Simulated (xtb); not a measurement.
H4O4Ti, singlet, geometry from GFN2-xTB (such geometries of metal compounds can be far from the true shape). Base run: GFN2-xTB in xtb.

Geometry (Å):
```xyz
9

Ti     0.0000     0.0000     0.0000
O      1.2454    -0.5825    -1.0557
H      2.1859    -0.3841    -1.0491
O      0.7013     0.2750     1.5613
H      0.4278     0.8900     2.2475
O     -0.6832     1.4934    -0.5550
H     -1.4136     1.6354    -1.1635
O     -1.2635    -1.1858     0.0494
H     -1.2002    -2.1412    -0.0349
```
All else is at xtb's defaults.
Base energy -20.05756 Eh.

Variants of this job, named by their change:

```
change                         ΔE vs base (eV)  SCF cycles
-----------------------------  ---------------  ----------
base                                      0.00          11
charge = 1; multiplicity = 4             20.66          14
charge = 2; multiplicity = 1             36.05          13
charge = 0; multiplicity = 3              5.40          12
charge = 1; multiplicity = 2             14.73          12
charge = -1; multiplicity = 2            -3.23          10
charge = 0; multiplicity = 5             12.16          14
```

All states are at the same geometry, so the differences are vertical. In GFN-xTB differences between charges lack an empirical shift and aren't ionisation energies, and spin states lack spin polarisation.
